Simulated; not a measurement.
A nudged elastic band was laid between two geometries of C₂H₇B₂Cl (12 atoms, charge 0, multiplicity 1).

All numbers below come from RKS PBE-D4/6-31G*.

```yaml
movable_images: 7
climbing_image: yes
spring: 5.0 eV/Å²
optimiser: quadratic models (default)
start_path: through a guess of the saddle point
force_threshold: 0.03 eV/Å
iteration_limit: 60
end_points: relaxed
```

Image 0:

```xyz
12
Properties=species:S:1:pos:R:3
B -0.795 1.821 0.494
B -0.683 0.241 0.923
C 0.085 -0.966 0.255
C 0.852 -0.629 -1.014
Cl 1.710 -2.078 -1.713
H -0.037 2.666 0.916
H -1.688 2.243 -0.208
H -1.299 -0.051 1.934
H -0.650 -1.775 0.064
H 0.764 -1.395 1.019
H 0.185 -0.259 -1.808
H 1.632 0.126 -0.829
```

Image 8:

```xyz
12
Properties=species:S:1:pos:R:3
B -0.779 1.826 0.507
B -0.700 0.238 0.910
C 0.078 -0.966 0.249
C 0.843 -0.633 -1.022
Cl 1.738 -2.073 -1.692
H -1.646 2.274 -0.209
H -0.020 2.653 0.965
H -1.343 -0.063 1.901
H -0.635 -1.797 0.072
H 0.767 -1.366 1.023
H 0.170 -0.293 -1.825
H 1.604 0.144 -0.847
```

Problem. Which bonds break or form, and what moves?

Solution. No bond is made or broken. The dihedral H7–B1–B2–C3 goes from 92 to -91°. The two ends are copies of one structure, up to a mirror image or an exchange of like atoms.

Problem. What energy profile does the band end with?

Solution. The run converged. The highest image is number 4 of 0 to 8, 0.62 eV above the ends, which have the same energy within 2 meV. A vibrational analysis at the climbing image gives one clearly imaginary mode, 471i cm⁻¹: a first-order saddle point.

| image | path coordinate (Å) | energy (eV) | dihedral H7–B1–B2–C3 (°) |
| --- | --- | --- | --- |
| 0 | 0.00 | 0.00 | 92 |
| 1 | 0.61 | 0.03 | 107 |
| 2 | 1.23 | 0.20 | 131 |
| 3 | 1.84 | 0.47 | 157 |
| 4 | 2.46 | 0.62 | -175 |
| 5 | 3.15 | 0.43 | -144 |
| 6 | 3.84 | 0.13 | -115 |
| 7 | 4.52 | 0.01 | -93 |
| 8 | 5.21 | 0.00 | -91 |

Problem. What is the geometry of the highest image?

Solution. 
```xyz
12
Properties=species:S:1:pos:R:3
B -0.668 1.866 0.616
B -0.832 0.142 0.899
C -0.002 -0.976 0.180
C 0.795 -0.600 -1.058
Cl 1.893 -1.948 -1.612
H 0.057 2.326 -0.237
H -1.281 2.677 1.267
H -1.581 -0.263 1.761
H -0.588 -1.901 0.015
H 0.702 -1.271 1.000
H 0.138 -0.379 -1.913
H 1.442 0.271 -0.885
```

Problem. What are the harmonic wavenumbers there?

Solution. 471i, 35, 138, 161, 262, 397, 485, 646, 681, 696, 800, 818, 909, 980, 1062, 1099, 1146, 1213, 1215, 1265, 1299, 1389, 1464, 2535, 2548, 2611, 2868, 2997, 3037, 3097 cm⁻¹.

The band took 22 iterations and of the order of 6 core-minutes.

Time of the run: 3 min on 2 threads of Intel(R) Xeon(R) Platinum 8488C (Sapphire Rapids), with other jobs on the host, peak memory 0.2 GiB.
